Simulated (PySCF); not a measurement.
## Property card for Cu(acnac)(C2H4), `CC1=CC(C)=[NH]->[Cu]2(<-[CH2]=[CH2]->2)[O]1`

Cu(acnac)(C2H4), C7H12CuNO (singlet state).
Structure used (PBE0-D3(BJ)/def2-SVP), in Å, numbered top down from 1:
```xyz
22
C7H12CuNO angstrom
Cu    -0.6998   -1.3448    0.0070
O      1.1830   -0.9469   -0.2240
C      1.6414    0.2336   -0.1922
C      3.1332    0.3672   -0.3995
C      0.9031    1.4080    0.0179
C     -0.4923    1.4966    0.2227
C     -1.0688    2.8814    0.3791
N     -1.3045    0.4629    0.2531
H      3.3516    1.0027   -1.2713
H      3.6088    0.8368    0.4751
H      3.5688   -0.6270   -0.5577
H      1.4602    2.3466    0.0183
H     -0.4180    3.5164    0.9964
H     -2.0685    2.8527    0.8372
H     -1.1573    3.3639   -0.6077
H     -2.2707    0.7332    0.4111
C     -0.9358   -3.3287   -0.1571
C     -2.1595   -2.7133    0.0559
H     -0.6084   -3.6064   -1.1641
H     -0.3826   -3.7919    0.6663
H     -2.6103   -2.6869    1.0536
H     -2.8377   -2.5012   -0.7774
```

**PBE0-D3(BJ)/def2-SVP geometry optimisation, gas phase (PySCF)**

```yaml
Rotational_constants_A_B_C: 1.545, 0.814, 0.541 GHz
```

CAM-B3LYP/def2-SVPD ground state and vertical TDDFT (core frozen in the response) (PySCF):

```yaml
Dipole_moment: 1.97 D
HOMO_energy: -6.98 eV
LUMO_energy: 0.64 eV
HOMO–LUMO_gap: 7.62 eV
Lowest_singlet_excitation: 4.65 eV (267 nm, f = 0.206)
Strongest_line_among_the_15_lowest_singlet_transitions: S8 at 5.70 eV (218 nm, f = 0.254)
Lowest_triplet_excitation_Tamm–Dancoff: 3.16 eV
Static_isotropic_polarisability: 123.2 au
Electronic_spatial_extent_⟨r²⟩_about_the_centre_of_nuclear_charge: 2096 bohr²
```

B3LYP/pcSseg-1 (pcSseg-2 on Cu) ground state and GIAO shieldings, non-relativistic (PySCF):

```yaml
13C_chemical_shifts_computed_TMS_as_zero_by_class: 190.2 (C3), 173.5 (C6), 95.2 (C5), 78.1 (C17/C18), 31.2 (C7), 30.0 (C4) ppm
1H_chemical_shifts_computed_TMS_as_zero_by_class: 5.83 (H16), 4.69 (H12), 3.85 (H19/H20/H21/H22), 2.07 (H9/H10/H11), 1.87 (H13/H14/H15) ppm
```

**PBE/pcJ-1 Cu:pcSseg-1 indirect spin-spin coupling, non-relativistic, gas phase; spin–dipole term left out (PySCF)**

```yaml
Largest_of_the_computed_one-bond_spin–spin_couplings_means_over_like_bonds: 13C–1H +151.9 (C17–H19 and 3 like it), 13C–1H +149.5 (C5–H12), 13C–1H +121.6 (C4–H9 and 2 like it), 13C–1H +121.2 (C7–H13 and 2 like it), 15N–1H -65.5 (N8–H16) Hz
```

Monoisotopic mass (most abundant isotopes): 189.0215 u.

The vertical singlet–triplet gap S1 − T1 is 1.49 eV (TDDFT singlet less Tamm–Dancoff triplet; S1: HOMO→LUMO, weight 0.92; T1: HOMO→LUMO, weight 0.95). The principal polarisabilities are 80.2, 138.3 and 151.0 au; their mean is the isotropic value. The 15 singlets span 4.65 to 6.42 eV, and their oscillator strengths add up to 0.77. The rotational constants make it an asymmetric top with κ = (2B − A − C)/(A − C) = -0.46, nearer the prolate limit (−1). The polarisability is 18.25 Å³ as a volume (1 au = 0.148185 Å³), or 1.26 au for each of the 98 electrons. S1 lies 2.97 eV below the HOMO–LUMO gap; its leading configuration is HOMO→LUMO, weight 0.92.

Geometry: PBE0-D3(BJ)/def2-SVP; no solvent or vibrations. NMR classes are plain means over equivalent atoms (diastereotopic ones count apart unless rotation or inversion swaps them), as if these changed places fast; in this geometry the members of some classes differ.

Wall time of the runs with 22 atoms in the input: B3LYP/pcSseg-1 Cu:pcSseg-2 NMR shielding, 55 s; PBE/pcJ-1 Cu:pcSseg-1 indirect spin-spin coupling, 95 s; TDDFT CAM-B3LYP/def2-SVPD, 2.3 min; PBE0-D3(BJ)/def2-SVP geometry optimisation, 3 min. They ran on 2 threads of Intel Xeon Platinum 8559C. Each time covers all that its run computed. The hosts were shared with other jobs.
